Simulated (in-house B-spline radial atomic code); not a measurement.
Inner levels of plutonium as electrons are removed. A shift is the extra binding of the orbital against the neutral atom ([Rn] 5f6 7s2). The density at the nucleus is averaged over the nuclear charge. Computed with a B-spline radial code for spherical atoms: Dirac-Hartree-Fock, average of the configuration, finite nuclei.

| ion | configuration | shift of 3p3/2 (eV) | shift of 2p1/2 (eV) | shift of 4p3/2 (eV) | radius of 3p3/2 (bohr) | radius of 2p1/2 (bohr) | radius of 4p3/2 (bohr) | Σ<r²> (bohr²) |
| --- | --- | --- | --- | --- | --- | --- | --- | --- |
| Pu39+ | [Kr] 4d10 4f9 | 1429.59 | 1467.88 | 1316.64 | 0.15167 | 0.044181 | 0.32936 | 3.5378 |
| Pu40+ | [Kr] 4d10 4f8 | 1512.61 | 1551.21 | 1384.82 | 0.15158 | 0.044183 | 0.32778 | 3.3871 |
| Pu41+ | [Kr] 4d10 4f7 | 1596.96 | 1636.02 | 1453.81 | 0.15149 | 0.044184 | 0.32621 | 3.2417 |
| Pu42+ | [Kr] 4d10 4f6 | 1682.62 | 1722.29 | 1523.61 | 0.15139 | 0.044186 | 0.32463 | 3.1011 |
| Pu43+ | [Kr] 4d10 4f5 | 1769.6 | 1810.04 | 1594.2 | 0.15129 | 0.044188 | 0.32305 | 2.9652 |
| Pu44+ | [Kr] 4d10 4f4 | 1857.88 | 1899.24 | 1665.58 | 0.15118 | 0.04419 | 0.32148 | 2.8338 |
| Pu45+ | [Kr] 4d10 4f3 | 1947.45 | 1989.91 | 1737.75 | 0.15107 | 0.044192 | 0.3199 | 2.7066 |
| Pu46+ | [Kr] 4d10 4f2 | 2038.29 | 2082.04 | 1810.7 | 0.15095 | 0.044194 | 0.31833 | 2.5835 |
| Pu47+ | [Kr] 4d10 4f1 | 2130.41 | 2175.62 | 1884.42 | 0.15083 | 0.044196 | 0.31676 | 2.4642 |
| Pu48+ | [Kr] 4d10 | 2223.79 | 2270.66 | 1958.91 | 0.1507 | 0.044198 | 0.3152 | 2.3486 |
| Pu49+ | [Kr] 4d9 | 2313.79 | 2371.68 | 2029.32 | 0.15054 | 0.044193 | 0.31387 | 2.221 |
| Pu50+ | [Kr] 4d8 | 2404.65 | 2473.88 | 2100.28 | 0.15038 | 0.044187 | 0.31255 | 2.0962 |
| Pu51+ | [Kr] 4d7 | 2496.37 | 2577.25 | 2171.79 | 0.15021 | 0.044182 | 0.31124 | 1.9739 |
| Pu52+ | [Kr] 4d6 | ? | ? | ? | ? | ? | ? | ? |
| Pu53+ | [Kr] 4d5 | 2682.39 | 2787.5 | 2316.47 | 0.14987 | 0.04417 | 0.30864 | 1.7368 |
| Pu54+ | [Kr] 4d4 | ? | ? | ? | ? | ? | ? | ? |
| Pu55+ | [Kr] 4d3 | 2871.82 | 3002.43 | 2463.37 | 0.14952 | 0.044158 | 0.30608 | 1.5093 |
| Pu56+ | [Kr] 4d2 | 2967.81 | 3111.65 | 2537.64 | 0.14933 | 0.044152 | 0.30482 | 1.399 |
| Pu57+ | [Kr] 4d1 | 3064.65 | 3222.04 | 2612.46 | 0.14915 | 0.044145 | 0.30356 | 1.2909 |
| Pu58+ | [Ar] 3d10 4s2 4p6 | ? | ? | ? | ? | ? | ? | ? |
| Pu59+ | [Ar] 3d10 4s2 4p5 | 3259.09 | 3447.04 | 2765.37 | 0.14896 | 0.044131 | 0.30087 | 1.0809 |
| Pu60+ | [Ar] 3d10 4s2 4p4 | 3356.52 | 3561.44 | 2843.36 | 0.1488 | 0.044122 | 0.29962 | 0.97836 |

Task: Fill in the row of Pu52+.

Result: shift of 3p3/2 (eV): 2588.95; shift of 2p1/2 (eV): 2681.79; shift of 4p3/2 (eV): 2243.86; radius of 3p3/2 (bohr): 0.15004; radius of 2p1/2 (bohr): 0.044176; radius of 4p3/2 (bohr): 0.30994; Σ<r²> (bohr²): 1.8541.

Task: Fill in the row of Pu54+.

Result: shift of 3p3/2 (eV): 2776.68; shift of 2p1/2 (eV): 2894.38; shift of 4p3/2 (eV): 2389.64; radius of 3p3/2 (bohr): 0.1497; radius of 2p1/2 (bohr): 0.044164; radius of 4p3/2 (bohr): 0.30736; Σ<r²> (bohr²): 1.6219.

Task: Fill in the row of Pu58+.

Result: shift of 3p3/2 (eV): 3162.33; shift of 2p1/2 (eV): 3333.59; shift of 4p3/2 (eV): 2687.84; radius of 3p3/2 (bohr): 0.14896; radius of 2p1/2 (bohr): 0.044138; radius of 4p3/2 (bohr): 0.30231; Σ<r²> (bohr²): 1.185.

Run times: 23 timed runs behind this needed 0.58 to 2.5 s of wall time each (median 0.78 s), on one thread (processor not recorded).
